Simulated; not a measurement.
Input (CCSD(T)/def2-SVPD):

Input:
```yaml
crystal:
  periodic: [false, false, false]
  atoms:
    - {symbol: As, position_ang: [-0.02388811, -0.04908631, -0.02812370]}
    - {symbol: H, position_ang: [-0.00211194, 1.45250692, -0.32091890]}
    - {symbol: H, position_ang: [0.79041952, 0.16734137, 1.24900104]}
basis:
  gaussian:
    orbitals: def2-SVPD
total_charge: -1
magnetization: {spin_polarized: false}
correlation: {method: ccsd_t, electrons: outside_noble_gas}
```

End of the output:

```
integrals: 0.02 GiB planned
520 factors; integrals over basis functions are off by at most 1.0e-3 eV
mean field: 0.12 GiB planned
mean field evaluation 1: about -60818.4529 eV, gradient 1.2e1 eV
mean field evaluation 2: about -60818.4611 eV, gradient 1.2e1 eV
mean field evaluation 4: about -60818.9548 eV, gradient 1.4e0 eV
mean field evaluation 8: about -60818.9670 eV, gradient 1.1e-4 eV
mean field evaluation 16: about -60818.9660 eV, gradient 3.2e-1 eV
mean field -60818.96701129 eV, -2235.0558130883 hartree, gradient 5.6e-6 eV, S^2 0.000000; 0 other end points of the search recorded, 0 dependent functions left out
14 core orbitals not correlated
reference -60818.96701129 eV, -2235.0558130883 hartree; 4, 4 occupied and 36, 36 virtual orbitals, 520 factors
second order -3.62097653 eV of doubles, -0.00000000 eV of singles
coupled cluster: 0.07 GiB planned
cycle   1  -4.09574599 eV  change   -4.7e-1 eV  update   5.6e-2
cycle   2  -4.25768165 eV  change   -1.6e-1 eV  update   1.9e-2
cycle   3  -4.26759448 eV  change   -9.9e-3 eV  update   5.2e-3
cycle   4  -4.26654009 eV  change    1.1e-3 eV  update   1.7e-3
cycle   5  -4.26599075 eV  change    5.5e-4 eV  update   4.8e-4
cycle   6  -4.26593250 eV  change    5.8e-5 eV  update   1.3e-4
cycle   7  -4.26595309 eV  change   -2.1e-5 eV  update   3.9e-5
cycle   8  -4.26595377 eV  change   -6.8e-7 eV  update   1.2e-5
cycle   9  -4.26595056 eV  change    3.2e-6 eV  update   3.1e-6
perturbative correction -0.13323801 eV, -0.0048964065 hartree
Total energy: -60823.36619986 eV, -2235.2174802864 hartree
```

This state (charge -1, singlet) is run at the relaxed geometry of the species with charge 0 and multiplicity 2.
